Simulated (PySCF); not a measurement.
Ga(Cl)2(OH)(NH3) (Cl2GaH4NO), SMILES N.[OH][Ga]([Cl])[Cl] (of its parts, which are bonded in the computed structure), neutral, multiplicity 1. Atoms are numbered in the order given.

```xyz
9

Ga    -0.1770    -0.1665     0.0000
Cl     0.0497     0.9761     1.8480
Cl     0.0497     0.9761    -1.8480
O     -1.2767    -1.5963     0.0000
H     -2.2192    -1.3906     0.0000
N      1.5396    -1.3239     0.0000
H      1.2387    -2.3025     0.0000
H      2.1061    -1.1478    -0.8328
H      2.1061    -1.1478     0.8328
```
Charge 0, spin multiplicity 1.

Geometry optimised at B3LYP-D3(BJ)/def2-SVP. The structure was generated by enumeration; whether it is a known compound was not checked. Other conformers were not sampled.

Method: PySCF with TDDFT-PBE/def2-SVPD.

Vertical excitations.  State labels are in the subgroup Cs.

Question: List the lowest excited states. (An estimate is asked for; the answer gives what the named calculation found.)

Answer: 
```json
[
 {"state": "S1", "symmetry": "A\"", "energy (eV)": "5.22", "λ (nm)": "238", "f": "0.006", "main pairs": "HOMO→LUMO 99 %"},
 {"state": "S2", "symmetry": "A\"", "energy (eV)": "5.59", "λ (nm)": "222", "f": "0.044", "main pairs": "HOMO−1→LUMO 95 %"},
 {"state": "S3", "symmetry": "A'", "energy (eV)": "5.68", "λ (nm)": "218", "f": "0.050", "main pairs": "HOMO−2→LUMO 97 %"},
 {"state": "S4", "symmetry": "A\"", "energy (eV)": "5.70", "λ (nm)": "217", "f": "0.005", "main pairs": "HOMO−3→LUMO 97 %"},
 {"state": "S5", "symmetry": "A'", "energy (eV)": "5.86", "λ (nm)": "212", "f": "0.065", "main pairs": "HOMO−4→LUMO 99 %"},
 {"state": "S6", "symmetry": "A\"", "energy (eV)": "6.07", "λ (nm)": "204", "f": "0.005", "main pairs": "HOMO→LUMO+1 99 %"},
 {"state": "S7", "symmetry": "A\"", "energy (eV)": "6.46", "λ (nm)": "192", "f": "0.019", "main pairs": "HOMO−1→LUMO+1 82 %, HOMO−3→LUMO+1 15 %"},
 {"state": "S8", "symmetry": "A'", "energy (eV)": "6.52", "λ (nm)": "190", "f": "0.014", "main pairs": "HOMO−2→LUMO+1 51 %, HOMO−5→LUMO 48 %"},
 {"state": "S9", "symmetry": "A\"", "energy (eV)": "6.63", "λ (nm)": "187", "f": "0.008", "main pairs": "HOMO−3→LUMO+1 83 %"},
 {"state": "S10", "symmetry": "A'", "energy (eV)": "6.65", "λ (nm)": "186", "f": "0.028", "main pairs": "HOMO−5→LUMO 34 %, HOMO−4→LUMO+1 33 %, HOMO−2→LUMO+1 27 %"},
 {"state": "T1", "symmetry": "A\"", "energy (eV)": "5.04", "λ (nm)": "246", "f": "0", "main pairs": "HOMO→LUMO 99 %"},
 {"state": "T2", "symmetry": "A\"", "energy (eV)": "5.39", "λ (nm)": "230", "f": "0", "main pairs": "HOMO−1→LUMO 99 %"},
 {"state": "T3", "symmetry": "A'", "energy (eV)": "5.45", "λ (nm)": "227", "f": "0", "main pairs": "HOMO−2→LUMO 99 %"},
 {"state": "T4", "symmetry": "A\"", "energy (eV)": "5.55", "λ (nm)": "223", "f": "0", "main pairs": "HOMO−3→LUMO 99 %"}
]
```
Triplets are in the Tamm–Dancoff approximation, which puts them higher than full response would, so one can lie above its singlet here.
